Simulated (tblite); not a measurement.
Compound: C₄H₁₁GaOSi.
SMILES with atom numbers: `[CH3:1][C:2]1=[CH:3][GaH2-:4][O+:5]([SiH3:6])[CH2:7]1` (hydrogens: H8, H9, H10 on C1; H11 on C3; H12, H13 on Ga4; H14, H15, H16 on Si6; H17, H18 on C7)
Bond orders are those of one Lewis drawing.

Computed with GFN2-xTB (tblite), gas phase: L-BFGS steps from a force-field or distance-geometry start until the largest atomic force falls under 0.01 eV/Å.

Step 89: E = -576.5663 eV
```
atom  x, y, z in Å  |  force x, y, z in eV/Å
C1     -2.5329    0.5730   -0.4731   -0.009   0.021   0.025
C2     -1.1861   -0.0871   -0.5179    0.010   0.060  -0.043
C3     -0.7565   -0.9170   -1.4711    0.003   0.018   0.023
Ga4     1.0627   -1.6370   -1.0671   -0.004  -0.015  -0.008
O5      1.0597   -0.0878    0.3759    0.003  -0.019  -0.010
Si6     2.3202    0.8160    0.9579    0.069  -0.001   0.005
C7     -0.2883    0.2711    0.6430   -0.025  -0.002   0.020
H8     -3.0745    0.4053   -1.4007   -0.001  -0.008   0.034
H9     -3.1161    0.1665    0.3531   -0.039   0.003   0.003
H10    -2.4303    1.6462   -0.3085   -0.019  -0.014  -0.036
H11    -1.4515   -1.1211   -2.2831    0.032  -0.025   0.006
H12     2.3656   -1.3152   -1.8632   -0.026   0.004  -0.013
H13     1.1951   -2.8633   -0.1099    0.031  -0.022  -0.004
H14     2.2454    2.1263    0.3050    0.001   0.006   0.003
H15     3.4668   -0.0013    0.5925   -0.053   0.018   0.014
H16     2.0820    0.9509    2.3966    0.010  -0.014   0.035
H17    -0.3533    1.3460    0.8547    0.008  -0.011  -0.045
H18    -0.6168   -0.2653    1.5445    0.012   0.000  -0.009
```

Step 90: E = -576.5670 eV
```
atom  x, y, z in Å  |  force x, y, z in eV/Å
C1     -2.5376    0.5701   -0.4751   -0.042   0.024   0.056
C2     -1.1890   -0.0863   -0.5176    0.014   0.044  -0.043
C3     -0.7622   -0.9276   -1.4623    0.002   0.027   0.018
Ga4     1.0636   -1.6350   -1.0668   -0.006  -0.021   0.008
O5      1.0572   -0.0826    0.3686    0.042   0.006   0.013
Si6     2.3254    0.8057    0.9627   -0.001   0.024   0.011
C7     -0.2875    0.2878    0.6358   -0.003  -0.002  -0.016
H8     -3.0650    0.4255   -1.4164    0.011   0.001   0.089
H9     -3.1291    0.1356    0.3336   -0.025   0.040  -0.056
H10    -2.4412    1.6399   -0.2770   -0.029  -0.072  -0.054
H11    -1.4595   -1.1428   -2.2697    0.031  -0.017   0.013
H12     2.3630   -1.3076   -1.8666   -0.032   0.004  -0.018
H13     1.2110   -2.8546   -0.1029    0.031  -0.025  -0.009
H14     2.2516    2.1263    0.3273    0.005  -0.015   0.017
H15     3.4654   -0.0089    0.5779   -0.027   0.001   0.015
H16     2.0838    0.9202    2.4042    0.026  -0.015   0.009
H17    -0.3455    1.3676    0.8223    0.008  -0.007  -0.027
H18    -0.6130   -0.2273    1.5507   -0.004   0.004  -0.025
```

Step 91: E = -576.5676 eV
```
atom  x, y, z in Å  |  force x, y, z in eV/Å
C1     -2.5380    0.5712   -0.4747    0.015  -0.014   0.027
C2     -1.1890   -0.0844   -0.5174    0.011   0.023  -0.025
C3     -0.7615   -0.9267   -1.4602    0.007   0.011  -0.007
Ga4     1.0637   -1.6360   -1.0672    0.001  -0.019   0.018
O5      1.0564   -0.0837    0.3709    0.045   0.007   0.009
Si6     2.3254    0.8052    0.9629   -0.043   0.033   0.019
C7     -0.2888    0.2873    0.6370    0.029   0.003  -0.047
H8     -3.0646    0.4246   -1.4136   -0.025  -0.017   0.025
H9     -3.1265    0.1389    0.3337   -0.071   0.004   0.007
H10    -2.4432    1.6387   -0.2809   -0.012   0.025  -0.030
H11    -1.4565   -1.1426   -2.2688    0.018  -0.016   0.004
H12     2.3626   -1.3065   -1.8673   -0.032   0.004  -0.019
H13     1.2137   -2.8570   -0.1049    0.030  -0.021  -0.011
H14     2.2524    2.1255    0.3279    0.003  -0.006   0.013
H15     3.4624   -0.0086    0.5753    0.007  -0.023   0.009
H16     2.0826    0.9203    2.4040    0.030  -0.015   0.014
H17    -0.3462    1.3664    0.8203    0.010   0.033  -0.006
H18    -0.6136   -0.2264    1.5515   -0.022  -0.012   0.001
```

**Question.** Estimate the geometry and energy of step 92. (The exact step hangs on the optimiser's Hessian estimate; all steps are aligned on step 91, rigid shifts and turns removed.)

**Answer.** E = -576.5681 eV, largest force 0.057 eV/Å
```
atom  x, y, z in Å  |  force x, y, z in eV/Å
C1     -2.5390    0.5704   -0.4747    0.008  -0.023   0.016
C2     -1.1889   -0.0829   -0.5175    0.002   0.003  -0.008
C3     -0.7618   -0.9285   -1.4573    0.015   0.008  -0.010
Ga4     1.0643   -1.6360   -1.0656    0.000  -0.011   0.012
O5      1.0558   -0.0839    0.3727    0.015   0.000   0.001
Si6     2.3261    0.8022    0.9637   -0.029   0.029   0.019
C7     -0.2891    0.2918    0.6357    0.036   0.013  -0.032
H8     -3.0619    0.4287   -1.4166   -0.025  -0.015   0.028
H9     -3.1311    0.1320    0.3284   -0.055   0.014  -0.001
H10    -2.4450    1.6366   -0.2752   -0.020   0.032  -0.023
H11    -1.4568   -1.1473   -2.2647    0.011  -0.017  -0.003
H12     2.3610   -1.3029   -1.8675   -0.030   0.003  -0.020
H13     1.2195   -2.8574   -0.1057    0.029  -0.026  -0.006
H14     2.2522    2.1241    0.3338    0.003   0.008   0.005
H15     3.4614   -0.0108    0.5690    0.007  -0.022   0.013
H16     2.0857    0.9131    2.4046    0.031  -0.014   0.031
H17    -0.3446    1.3726    0.8117    0.018   0.019   0.001
H18    -0.6165   -0.2158    1.5536   -0.013  -0.001  -0.019
```

The energy changes by -0.0005 eV. The first-order estimate −F·Δx gives -0.0007 eV and the mean of the old and new forces, exact on a quadratic surface, -0.0005 eV. The step makes an angle of 81° with the force vector and moves no atom by more than 0.011 Å.

What follows is the cost of the whole relaxation. The run took 2.2 s of wall time on one thread, Arm Neoverse N1 (aarch64), shared host with 64 logical CPUs at a one-minute load of 54.
